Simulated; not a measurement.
Input (X2C-CCSD(T)/cc-pVTZ-DK):

Input:
```yaml
crystal:
  periodic: [false, false, false]
  atoms:
    - {symbol: B, position_ang: [-0.43661856, -0.76965890, -1.10615477]}
    - {symbol: H, position_ang: [0.34896007, -1.70157442, -1.19043560]}
    - {symbol: P, position_ang: [0.13753784, 0.31066680, 0.28713562]}
    - {symbol: H, position_ang: [-0.92010685, 1.04893702, 0.86718458]}
    - {symbol: H, position_ang: [0.69117203, -0.15907006, 1.54699049]}
basis:
  gaussian:
    orbitals: cc-pVTZ-DK
total_charge: -1
magnetization: {spin_polarized: false}
correlation: {method: ccsd_t, electrons: outside_noble_gas}
```

Output:

```
WARN dft: RAYON_NUM_THREADS=1 ignored (pool sized by the plan → 1); use --threads N
Functional definition: HF
integrals: 0.13 GiB planned
600 factors; integrals over basis functions are off by at most 7.8e-4 eV
mean field: 0.19 GiB planned
mean field evaluation 1: about -10009.5302 eV, gradient 1.7e1 eV
mean field evaluation 2: about -10009.5325 eV, gradient 1.7e1 eV
mean field evaluation 4: about -10011.0546 eV, gradient 2.5e0 eV
mean field evaluation 8: about -10011.1159 eV, gradient 2.0e-3 eV
mean field evaluation 16: about -10011.0533 eV, gradient 2.5e0 eV
mean field evaluation 32: about -10006.6468 eV, gradient 1.1e-2 eV
mean field -10011.11594018 eV, -367.9017250235 hartree, gradient 1.6e-6 eV, S^2 0.000000; 0 other end points of the search recorded, 0 dependent functions left out; unrestricted orbitals would lower it
6 core orbitals not correlated
reference -10011.11594018 eV, -367.9017250235 hartree; 6, 6 occupied and 94, 94 virtual orbitals, 600 factors
second order -7.51640260 eV of doubles, -0.00000000 eV of singles
coupled cluster: 0.37 GiB planned
cycle   1  -8.16548614 eV  change   -6.5e-1 eV  update   8.5e-2
cycle   2  -8.45336540 eV  change   -2.9e-1 eV  update   3.0e-2
cycle   3  -8.51320935 eV  change   -6.0e-2 eV  update   1.8e-2
cycle   4  -8.51159079 eV  change    1.6e-3 eV  update   7.9e-3
cycle   5  -8.51016571 eV  change    1.4e-3 eV  update   3.1e-3
cycle   6  -8.51038638 eV  change   -2.2e-4 eV  update   1.3e-3
cycle   7  -8.51059738 eV  change   -2.1e-4 eV  update   6.6e-4
cycle   8  -8.51069509 eV  change   -9.8e-5 eV  update   4.0e-4
cycle   9  -8.51056705 eV  change    1.3e-4 eV  update   2.2e-4
cycle  10  -8.51054611 eV  change    2.1e-5 eV  update   1.0e-4
cycle  11  -8.51058530 eV  change   -3.9e-5 eV  update   4.6e-5
cycle  12  -8.51059520 eV  change   -9.9e-6 eV  update   2.2e-5
cycle  13  -8.51059527 eV  change   -7.2e-8 eV  update   8.4e-6
perturbative correction -0.40714610 eV, -0.0149623432 hartree
Total energy: -10020.03368155 eV, -368.2294459741 hartree
Relativity: scalar
```
